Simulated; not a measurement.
The numbers below are computed, except where a source is named.
Numerical settings for the californium ion Cf3+, [Rn] 5f9. Level of theory: Dirac Kohn-Sham, PBE, spin-unpolarised, spherical densities, finite nucleus; open shells fill j = l - 1/2 first; Fermi nuclear charge, rms radius 5.84 fm (estimated from 0.836 A^(1/3) + 0.57 fm) (a radial shooting solver on a logarithmic mesh with Libxc functionals). The defaults (mesh step 0.008 in ln r, mesh end at 40 bohr or more with all orbitals vanishing there, Anderson mixing 0.5 over 9 steps, residual threshold near 1e-9 with the energy settled to 1e-9 hartree or 1e-11 of itself, here a cap of 95 iterations) give E = -33074.065 hartree and 5f7/2 at -31.581 eV in 15 iterations. Run on one thread of a shared host, so times are rough (Arm Neoverse V1): 0.21 s of CPU time, 0.21 s wall, 15 iterations on 2259 mesh points. Changes against that run (0 stands for a change within the tolerance of the run):

setting                    iterations  converged  E (mhartree)  e(5f7/2) (meV)  CPU (s)
mesh step in ln r 0.012            15        yes             0               0     0.15
mesh step in ln r 0.003            16        yes             0               0     0.54
mesh step in ln r 0.08              4         no      diverged               -     0.02
mesh end (bohr) 8                  15        yes             0         +0.0443      0.2
mesh end (bohr) 3                  15        yes          +592       +5.71e+03     0.19
residual threshold 0.1              9        yes      +0.00564           -38.8     0.16
residual threshold 1e-13           27        yes             0               0     0.28
mixing 1                           11        yes             0               0     0.17
linear mixing, mixing 1            95         no     +1.79e+05       -5.05e+05      3.2
linear mixing, mixing 0.5          30        yes             0               0     0.32
mixing history 2                   24        yes             0               0     0.28
iteration cap 2                     2         no     +7.58e+03       -3.67e+04     0.04

Settings that end as converged yet miss the energy by more than 1 mhartree: mesh end (bohr) 3 (+0.592 hartree). A mesh that ends early acts as a hard wall.
